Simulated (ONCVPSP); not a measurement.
**Pseudopotentials across the periodic table**

Generated with ld1.x 7.5 (TM, RRKJ, ultrasoft, PAW), atompaw 4.2 or ONCVPSP 4.0.1. The cutoff is in Ry: for ld1.x and atompaw files where the sum of valence levels is converged to 10 mRy in a Bessel basis, for ONCV files where the hardest occupied wave has 1 mHa per electron of residual kinetic energy. The error is the largest all-electron minus pseudo excitation energy over each file’s own test configurations (ionisations up to +4, promotions, holes and added fractions of an electron), all of which were solved. The labels leave out finer settings (local radius, basis sizes, second energies), which also bear on the numbers. Spin-polarised tests are not counted. The rows are a selection from randomly drawn settings: files with unsolved tests, undetermined cutoffs or missed reference levels are left out.

A true bound ghost makes a file unfit for plane-wave use even where its test errors are small: the radial tests pick states by their node count and pass the ghost by.

```tsv
element	potential	cutoff (Ry)	largest error (meV)	bound ghosts
Cs	ONCV, revPBE, scalar-relativistic, rc 3.35/3.00/2.95 (spd), local d, core correction yes, reference 5s2 5p6 6s0.75 6p0.25, qcut 3.5/3.6/2.8, projectors 2/2/0	8	-0.3	none
Ba	ONCV, PBEsol, scalar-relativistic, rc 2.50/2.75/2.30 (spd), local d, core correction yes, reference 5s2 5p6 6s2, qcut 4.7/5.7/4, projectors 3/3/0	16	-3.5	none
Pt	ONCV, revPBE, scalar-relativistic, rc 1.65/1.85/1.45/1.55 (spdf), local smoothed, core correction no, reference 5s2 5p6 5d10, qcut 6.8/9.5/6.6/7.3, projectors 3/2/2/1	37	-3.7	none
Pu	ONCV, PBE, scalar-relativistic, rc 2.70/2.90/3.05/1.25 (spdf), local f, core correction yes, reference 5f6 6s2 6p6 7s1.5, qcut 4.3/4.1/3.2/8.4, projectors 3/2/2/0	315	+10	none
```

(1) Fill in the row for Cl: ONCV, PBEsol, scalar-relativistic, rc 1.35/1.25 (sp), local smoothed, core correction yes, reference 3s2 3p4, qcut 5.5/7.9, projectors 1/2.

(2) Fill in the row for Br: ONCV, PBE, scalar-relativistic, rc 1.50/1.14/1.70 (spd), local smoothed, core correction yes, reference 4s2 4p4.5, qcut 4.1/5.5/6.1, projectors 2/2/1.

(3) Fill in the row for Pr: ONCV, PBE, scalar-relativistic, rc 2.25/2.70/2.40 (spd), local smoothed, core correction yes, reference 5s2 5p6 5d1 6s1.5 6p0.5, qcut 6.2/6.3/4, projectors 2/2/1.

Answers

(1) cutoff 33 Ry, largest error +50 meV, bound ghosts: none.

(2) cutoff 386 Ry, largest error -710 meV, bound ghosts: p.

(3) cutoff 24 Ry, largest error +0.8 meV, bound ghosts: none.

Cost: 7 timed runs behind this took 1.9 to 6.7 s of wall time each (median 4.1 s), on one thread (processor not recorded).
